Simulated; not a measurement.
Program: an electronic-structure code. Geometries: PBE0-D4/def2-TZVP. ΔE: electronic, gas phase. CCSD(T)/CBS adds triple-zeta CCSD(T) − MP2 to the extrapolated MP2 energy (def2 sets, frozen cores). Functionals use def2-TZVPP. B3LYP here is the variant with VWN-RPA as its local correlation; programs differ in this. For Ge outer-core shells are correlated without core-valence functions, which leaves a few kJ/mol of doubt a bond. Scalar relativity is left out up to krypton. Each species was taken in one conformer, which may not be the lowest.

Consider the formal exchange of groups at the Si–C bond: `O/C(=C\F)[SiH2]F` + `OC#[C][GeH3]` → `F[SiH2]C#[C][GeH3]` + `OC(O)=CF`.

`O/C(=C\F)[SiH2]F`:

```xyz
10

O     0.771   -1.356   -0.790
C     0.349   -0.261   -0.101
C     1.151    0.487    0.650
F     2.459    0.176    0.758
Si   -1.461    0.142   -0.272
F    -1.728    1.448    0.613
H     1.716   -1.479   -0.638
H     0.855    1.361    1.211
H    -1.809    0.443   -1.679
H    -2.303   -0.961    0.248
```

`OC#[C][GeH3]`:

```xyz
8

O     0.129    0.993   -2.633
C     0.068    0.538   -1.418
C    -0.026    0.173   -0.272
Ge   -0.171   -0.403    1.518
H     0.623    0.384   -3.195
H     0.676   -1.670    1.702
H     0.340    0.700    2.456
H    -1.639   -0.715    1.842
```

`F[SiH2]C#[C][GeH3]`:

Cartesian coordinates in Å:
```
F -2.843 1.186 -1.292
Si -2.439 0.175 -0.125
C -0.630 0.050 -0.039
C 0.577 -0.052 0.041
Ge 2.473 -0.202 0.155
H -2.968 0.709 1.149
H -3.020 -1.148 -0.442
H 2.829 -0.701 1.559
H 3.079 1.182 -0.097
H 2.943 -1.200 -0.908
```

`OC(O)=CF`:

Cartesian coordinates in Å:
```
O 1.119 -0.316 -0.761
C -0.048 -0.281 -0.089
O -0.799 -1.374 -0.279
C -0.424 0.714 0.707
F 0.451 1.738 0.894
H 1.583 0.515 -0.607
H -0.526 -1.781 -1.108
H -1.355 0.785 1.244
```

Is it downhill or uphill in electronic energy at CCSD(T)/CBS, and by how much? (Best estimate.)

The program gave: Downhill: ΔE = -73.9 kJ/mol.

What do these levels give: PBE0-D4, ωB97X-V, ωB97M-V, B2PLYP, PBE, r2SCAN, B3LYP, MP2/def2-TZVPP, CCSD(T)/def2-TZVPP, HF/def2-QZVPP, SCS-MP2/def2-QZVPP, HF/CBS(def2)? (Best estimate.)

Computed: PBE0-D4 -64.1, ωB97X-V -67.7, ωB97M-V -69.8, B2PLYP -71.9, PBE -61.2, r2SCAN -68.5, B3LYP -69.0, MP2/def2-TZVPP -74.9, CCSD(T)/def2-TZVPP -73.8, HF/def2-QZVPP -79.3, SCS-MP2/def2-QZVPP -75.9, HF/CBS(def2) -79.3 kJ/mol.

Largest T1 diagnostic among the species: 0.013.

In def2-TZVPP, CCSD(T) changes the Hartree–Fock value by +5.4 kJ/mol (the triples alone add +0.7 kJ/mol) and MP2 changes it by +4.3 kJ/mol. From PBE to PBE0 (25 % exact exchange), in def2-TZVPP and without D4, ΔE moves by −3.7 kJ/mol.

Wall times of runs on species here (8 to 10 atoms): PBE0-D4/def2-TZVPP single point (4 runs), 1.6 to 8.5 s each on 2 to 4 threads; wB97X-V/def2-TZVPP single point (4 runs), 4 to 18 s each on 2 to 4 threads; wB97M-V/def2-TZVPP single point (4 runs), 5.5 to 25 s each on 2 to 4 threads; MP2/def2-QZVPP single point (4 runs), 12 to 22 s each on 2 to 4 threads, plus one NVIDIA H100 GPU for one of the runs; CCSD(T)/def2-TZVPP single point (4 runs), 18 s to 3.1 min each on 2 to 4 threads, plus one NVIDIA H100 GPU for one of the runs; PBE0-D4/def2-TZVP vibrational analysis (3 runs), 64 s to 9 min each on 2 threads. They ran on Arm Neoverse V2 or Intel Xeon Platinum 8581C (where recorded). Some hosts and some GPUs were shared with other jobs. The program was a development build.
